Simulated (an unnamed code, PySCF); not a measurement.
trans-1,3,3,3-tetrafluoropropene (C3H2F4), SMILES FC(F)(F)/C=C/F. Atoms are numbered in the order given.

```xyz
9

F      0.1562     2.8493     0.0000
C     -0.2888     1.5990     0.0000
C      0.5372     0.5561     0.0000
C      0.0324    -0.8484     0.0000
F      0.4663    -1.5229    -1.0798
F      0.4663    -1.5229     1.0798
F     -1.3122    -0.9077     0.0000
H     -1.3799     1.5277     0.0000
H      1.6210     0.6880     0.0000
```
Charge 0, spin multiplicity 1.

The structure is a stationary point at B3LYP-D3(BJ)/def2-SVP.

Two levels are set side by side: PBE-D3(BJ)/def2-SVP (unnamed code) and B3LYP-D3(BJ)/def2-SVP (unnamed code). Each level has its own optimised geometry; the coordinates shown are those of the second. Frequencies come from the Hessian of PySCF at each geometry. Differences are taken from unrounded values.

```csv
quantity,B3LYP-D3(BJ),PBE-D3(BJ),PBE-D3(BJ) minus B3LYP-D3(BJ)
mean bond length (Å),1.296,1.305,0.008
bond F1–C2 (Å),1.327,1.333,0.006
bond C2–C3 (Å),1.330,1.340,0.010
bond C3–C4 (Å),1.492,1.494,0.002
bond C4–F5 (Å),1.345,1.356,0.011
bond C4–F6 (Å),1.345,1.356,0.011
bond C4–F7 (Å),1.346,1.356,0.010
bond C2–H8 (Å),1.093,1.103,0.009
bond C3–H9 (Å),1.092,1.100,0.008
highest harmonic wavenumber (cm⁻¹),3217,3153,-64
mean harmonic wavenumber (cm⁻¹),1047,1014,-33
zero-point energy (kcal/mol),31.43,30.43,-1.00
```

Exact exchange shortens and stiffens bonds; PBE has none. Differences between two approximate levels are no errors against the true value.
